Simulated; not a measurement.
Reactions of `S[SiH2][SeH]`.

Isolated molecules relaxed with PBE0-D4/def2-TZVP; ΔE leaves out vibrations. CBS: MP2 limit from def2 TZ/QZ plus the TZ coupled-cluster correction, frozen cores. This one scheme is used for every species. DFT in def2-TZVPP. B3LYP here is the variant with VWN-RPA as its local correlation; programs differ in this. Elements past krypton have def2 core potentials. For Br, Ge, In, Se, Sn outer-core shells are correlated without core-valence functions, which leaves a few kJ/mol of doubt a bond. Scalar relativity is left out up to krypton. Each species was taken in one conformer, which may not be the lowest.

```
                                                                         reaction  CCSD(T)/CBS(def2) (eV)
                                     `S[SiH2][SeH]` + `BCl` → `S[SiH2]BCl` + H₂Se                       ?
                `S[SiH2][SeH]` + `C=C(F)[SiH3]` → `C=C(F)[SiH2][SeH]` + `[SiH3]S`                    0.01
                            `S[SiH2][SeH]` + `[InH3]` → `[SeH][InH2]` + `[SiH3]S`                   -0.67
                          `S[SiH2][SeH]` + `N[SiH3]` → `[SiH3]N[SiH2][SeH]` + H₂S                       ?
                                     `S[SiH2][SeH]` + `C=N` → `C=N[SiH2]S` + H₂Se                    0.25
                          `S[SiH2][SeH]` + `NB(N)Br` → `[SeH][SiH2]Br` + `NB(N)S`                   -0.06
`S[SiH2][SeH]` + `N[SiH]([SiH3])[SnH3]` → `N[SiH]([SiH3])[SeH]` + `S[SiH2][SnH3]`                   -0.07
                 `S[SiH2][SeH]` + `C=C[NH][GeH3]` → `C=CN[SiH2]S` + `[GeH3][SeH]`                   -0.51
                            `S[SiH2][SeH]` + `CCOC=O` → `O=COC[SiH2]S` + `C[SeH]`                       ?
                                        `S[SiH2][SeH]` + HCl → `S[SiH2]Cl` + H₂Se                   -0.35
```

**Question.** Fill in the missing values. (An estimate is asked.)

**Answer.** Computed: `S[SiH2][SeH]` + `BCl` → `S[SiH2]BCl` + H₂Se: +0.85 eV; `S[SiH2][SeH]` + `N[SiH3]` → `[SiH3]N[SiH2][SeH]` + H₂S: -0.09 eV; `S[SiH2][SeH]` + `CCOC=O` → `O=COC[SiH2]S` + `C[SeH]`: +1.05 eV.

Largest T1 diagnostic: 0.015, for `O=COC[SiH2]S`.

Wall-clock times of runs on species here (2 to 13 atoms): PBE0-D4/def2-TZVPP single point (28 runs), 0.2 to 4.3 s each on 2 to 4 threads, plus one NVIDIA H100 GPU for one of the runs; PBE0-D4/def2-TZVP relaxation (28 runs), 0.6 to 63 s each on 2 to 4 threads, plus one NVIDIA H100 GPU for one of the runs; CCSD(T)/def2-TZVPP single point (28 runs), 0.25 s to 4.4 min each on 2 to 4 threads, plus one NVIDIA H100 GPU for 2 of the runs; PBE0-D4/def2-TZVP vibrational analysis (24 runs), 1.5 s to 3.9 min each on 2 to 4 threads. They ran on various AMD EPYC, Arm Neoverse and Intel Xeon processors (where recorded). Some hosts and some GPUs were shared, so the times are rough. The program was a development build.
